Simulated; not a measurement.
Isoelectronic series with 83 electrons, each ion in its NIST ground configuration. All-electron calculation, Dirac Kohn-Sham, PBE, spin-unpolarised, spherical densities, finite nucleus; open shells are shared between the two j in proportion to 2j + 1; Fermi nuclear charge, rms radius of each element as measured or else 0.836 A^(1/3) + 0.57 fm. Program: a radial shooting solver on a logarithmic mesh with Libxc functionals. Total energies (hartree) and orbital eigenvalues (Ry):

ion    configuration  E (hartree)      6s1/2      5d5/2      5d3/2      5p3/2
Bi          [Hg] 6p3  -21574.8710   -1.05691   -1.89257   -2.11282   -6.55290
Ra5+        [Hg] 6p3  -25033.1879   -6.02488   -8.60456   -9.01891  -14.70056
Np10+   [Hg] 5f1 6p2  -28836.0033  -13.07294  -17.78545  -18.46326  -25.39382
Cf15+       [Hg] 5f3  -33011.1420  -21.76855  -28.72839  -29.74302  -37.91107
Lr20+       [Hg] 5f3  -37592.5096  -32.80150  -42.49304  -43.96506  -53.43889

Run times: 5 timed runs behind this took 0.26 to 0.29 s of wall time each (median 0.28 s), on one thread (processor not recorded).
